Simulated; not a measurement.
A set of 12 reactions (group exchange), with CCSD(T)/CBS values in kJ/mol:

```json
{"reaction": "`C[SiH2]CB(F)F` + `CCC=O` → `O=CCB(F)F` + `CC[SiH2]C`", "ΔE": "27.0"}
{"reaction": "`CO[SiH](O)[SiH](O)O` + `C=C(F)Br` → `CO[SiH](O)Br` + `C=C(F)[SiH](O)O`", "ΔE": "-203.4"}
{"reaction": "`CBC(O)(F)F` + `C#CCC` → `CBC#CCC` + `OC(F)F`", "ΔE": "-78.3"}
{"reaction": "`CC(=O)CC(=O)CC(C)C` + CH₄ → `CC(=O)CC(C)=O` + `CC(C)C`", "ΔE": "8.4"}
{"reaction": "`[SiH3]NB[SeH]` + `FCO[SiH3]` → `FCO[SiH2][SeH]` + `BN[SiH3]`", "ΔE": "-7.7"}
{"reaction": "`CBO[SiH](O)F` + `[SbH3]` → `C[BH][SbH2]` + `O[SiH](O)F`", "ΔE": "124.1"}
{"reaction": "`[OH][AlH][CH2][SeH]` + `COCO` → `COC(O)[SeH]` + `[CH3][AlH][OH]`", "ΔE": "15.8"}
{"reaction": "`N[B](N)[AlH2]` + `[SiH3]O[SiH3]` → `[AlH2][SiH2]O[SiH3]` + `NBN`", "ΔE": "-25.5"}
{"reaction": "`CSC(=N)BO` + CH₄ → `CC(=N)BO` + CH₃SH", "ΔE": "34.1"}
{"reaction": "`O[SiH2]CCl` + `[SiH3]C1(Cl)C=C1` → `O[SiH]([SiH3])CCl` + `ClC1C=C1`", "ΔE": "2.1"}
{"reaction": "`[OH][AlH][C]#CS` + `C#N` → `N#[C][AlH][OH]` + `C#CS`", "ΔE": "2.6"}
{"reaction": "`C=C/C=C/C#N` + CH₄ → `C/C=C/C#N` + `C=C`", "ΔE": "32.0"}
```

Program: an electronic-structure code. Geometries: PBE0-D4/def2-TZVP. ΔE: electronic, gas phase. CCSD(T)/CBS is the MP2 limit (def2-TZVPP, def2-QZVPP) plus CCSD(T) − MP2 in def2-TZVPP, frozen cores. This one scheme is used for every species. Double bonds are as drawn, so ΔE can hold a change between cis and trans. DFT in def2-TZVPP. B3LYP here is the variant with VWN-RPA as its local correlation; programs differ in this. Elements past krypton have def2 core potentials. For Br, Sb, Se outer-core shells are correlated without core-valence functions, which leaves a few kJ/mol of doubt a bond. Scalar relativity is left out up to krypton. Each species was taken in one conformer, which may not be the lowest. Close contacts that the SMILES don't draw, and that count in the energies: Se···Al 2.72 Å in `[OH][AlH][CH2][SeH]`.

Problem. Give the mean, mean absolute and largest difference (level minus CCSD(T)/CBS, kJ/mol) for: r2SCAN-D4, PBE0-D4, B3LYP-D4, ωB97X-V, ωB97M-V, B2PLYP, r2SCAN, HF/def2-TZVPP, SCS-MP2/def2-TZVPP, HF/def2-QZVPP, MP2/def2-QZVPP, SCS-MP2/def2-QZVPP, HF/CBS(def2), MP2/CBS(def2). (Best estimate.)

Solution. Computed: 
```
             level  mean  mean absolute  largest
         r2SCAN-D4   2.2            5.4     15.7
           PBE0-D4   0.3            5.0     15.5
          B3LYP-D4   1.6            4.7     12.1
           ωB97X-V   0.0            3.2      8.5
           ωB97M-V   0.1            2.6     10.0
            B2PLYP   0.6            3.4     10.3
            r2SCAN   1.7            5.4     14.5
     HF/def2-TZVPP  -4.9            9.3    -28.9
SCS-MP2/def2-TZVPP   1.4            2.9      7.2
     HF/def2-QZVPP  -5.0            9.5    -29.6
    MP2/def2-QZVPP   1.1            3.6      8.4
SCS-MP2/def2-QZVPP   0.7            2.2      7.8
      HF/CBS(def2)  -5.0            9.6    -29.7
     MP2/CBS(def2)   0.7            4.0      8.7
```

The largest T1 diagnostic in the set is 0.015, for `CSC(=N)BO` (customary mark 0.02).

CCSD(T)/CBS is a level of theory with its own doubt, and the functionals carry their triple-zeta basis error, so these figures describe this set and don't rank the functionals.

Wall times of runs on species here (3 to 24 atoms): PBE0-D4/def2-TZVPP single point (46 runs), 0.25 to 17 s each on 2 to 5 threads, plus one NVIDIA H100 GPU for 4 of the runs; r2SCAN-D4/def2-TZVPP single point (46 runs), 0.6 to 20 s each on 2 to 5 threads, plus one NVIDIA H100 GPU for 4 of the runs; wB97X-V/def2-TZVPP single point (46 runs), 0.75 to 38 s each on 2 to 5 threads, plus one NVIDIA H100 GPU for 4 of the runs; CCSD(T)/def2-QZVPP single point (10 runs), 3.6 s to 2.2 min each on 2 to 4 threads, plus one NVIDIA H100 GPU for 5 of the runs; PBE0-D4/def2-TZVP relaxation (46 runs), 0.85 s to 1.7 min each on 2 to 5 threads, plus one NVIDIA H100 GPU for 5 of the runs; PBE0-D4/def2-TZVP vibrational analysis (29 runs), 1.7 s to 3.8 min each on 2 to 4 threads. They ran on various AMD EPYC, Arm Neoverse and Intel Xeon processors (where recorded). Some hosts and some GPUs were shared, and the program was a development build.
